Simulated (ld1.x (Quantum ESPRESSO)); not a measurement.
Fm: ultrasoft pseudisation with LDA (PZ), scalar-relativistic reference atom.

fermium, ultrasoft, made with ld1.x (Quantum ESPRESSO) 7.5 (LDA (PZ), scalar-relativistic). Core [Xe] 4f14 5d10, reference 5f12 6s2 6p6 6d0 7s0.5 7p0 (charge +1.5). Waves: 6s (bound): rcut 1.60, rcutus 1.95 bohr; 7s (bound): rcut 1.60, rcutus 1.95 bohr; 6p (bound): rcut 2.05, rcutus 2.35 bohr; 7p (bound, empty): rcut 2.05, rcutus 2.35 bohr; 6d (bound, empty): rcut 2.80, rcutus 3.60 bohr; 6d channel at 2.5 Ry: rcut 2.80, rcutus 3.60 bohr; 5f (bound): rcut 0.70, rcutus 0.85 bohr; 5f channel at -0.6 Ry: rcut 0.70, rcutus 0.85 bohr. Local part: all-electron potential smoothed inside 1.40 bohr (lloc = -1). Core correction: Bessel-smoothed model core inside 0.75 bohr. Augmentation charge: built from norm-conserving waves at rcut, not smoothed further.

Poles of the logarithmic derivatives, all-electron (AE) and pseudo (PS). s: poles at -0.4, 3.6 (AE) and -0.0, 4.6 (PS) Ry. p: poles at -2.6, 0.7 (AE) and -2.6, -1.7, 1.2 (PS) Ry. d: poles at -0.5, 2.4 (AE) and -0.5, 3.6 (PS) Ry. f: poles at 1.4, 5.0 (AE) and -1.2, 1.4, 5.0 (PS) Ry. Test radius 3.91 bohr.

* Configuration tests: 1 of 9 tests not solved or not reliable; not counted: 5f12 6s2 6p6 6d0 7s1 7p1 (solver errors, printed error -8.5 eV)
* Lowest eigenvalue of the overlap operator: -0.25 (p channel); it is negative, so in a basis up to 400 Ry S is not positive definite and the file is unfit for use

A Bessel basis up to 400 Ry misses an occupied level by 1.16 Ry, so cutoffs and ghosts were not judged. Its overlap operator is not positive definite in a basis up to 400 Ry (lowest eigenvalue p -0.25), so the file is unfit for use: the generalised eigenproblem breaks down once the basis is large enough, and its test numbers describe a broken file. The potential misses its own reference levels by up to 1.2 eV, so it is not fit for use.

Time and hardware: the run behind this needed 6.9 s of wall time on one thread (processor not recorded).
